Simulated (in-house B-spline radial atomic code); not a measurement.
RPA and G0W0 for the francium ion Fr⁴⁺, [Xe] 4f14 5d10 6s2 6p3, highest spin, as one setting changes: the highest l of the empty states. Start: PBE0. A dash marks a level of low quasi-particle weight. Computed with an all-electron radial atomic-structure program (B-spline basis): all electrons, scalar-relativistic (spin-free one-electron X2C), finite nucleus, each spin shell either full or empty, empty states to the listed l with an (l + 1/2)⁻⁴ tail; G0W0 by contour deformation at full frequency.

Without the two-electron picture change, the correlation of inner shells comes somewhat too large for so heavy an element.

Spin-orbit coupling, left out, splits p levels strongly here.

```
highest l of the empty states  RPA summed (Eh)  RPA extrapolated (Eh)  G0W0 level (eV)
                            5          -6.3708                -7.5061     6p up -54.59
                            6          -6.7893                -7.5079     6p up -54.59
                            7          -7.0173                -7.4833     6p up -54.58
                            8                ?                      ?                ?
                            9          -7.2245                 -7.433     6p up -54.57
                           10                ?                      ?                ?
                           11          -7.3031                -7.4065     6p up -54.57
```

**Question.** What belongs in the row for 8?

**Answer.** RPA summed (Eh): -7.1474; RPA extrapolated (Eh): -7.456; G0W0 level (eV): 6p up -54.58.

**Question.** What belongs in the row for 10?

**Answer.** RPA summed (Eh): -7.2724; RPA extrapolated (Eh): -7.4174; G0W0 level (eV): 6p up -54.57.

Run times: 7 timed runs behind this took 7.6 to 14 s of wall time each (median 11 s), on one thread (processor not recorded).
